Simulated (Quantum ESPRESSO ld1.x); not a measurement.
Question: These are the eigenvalues of the occupied orbitals of an atom or ion with whole-number occupations (eV). Method: Dirac Kohn-Sham, LDA (Slater exchange, VWN5 correlation), spin-unpolarised, spherical densities, point nucleus; computed with ld1.x of Quantum ESPRESSO 7.5.

1s1/2: -141148
2s1/2: -31550.6
2p1/2: -30711.3
2p3/2: -25395.1
3s1/2: -11834.2
3p1/2: -11488.8
3p3/2: -10134.8
3d3/2: -9658.64
3d5/2: -9384.12

Which element is it, and in what charge state? The configuration may be excited. Open shells, if any, fill j = l - 1/2 first.

Answer: Z = 98, californium, charge +74: Cf74+ in [Ar] 3d6. The list shows which subshells hold electrons but not how many an open one holds; the 1s level, -5187.1 hartree, gives Z - s = 101.9 by -(Z - s)^2/2, which with screening and relativity narrows Z to a few neighbours, and the depths of the outer levels then fix element, charge and occupations together.

Cost: the calculation behind this took 0.6 s of wall time on one thread (processor not recorded).
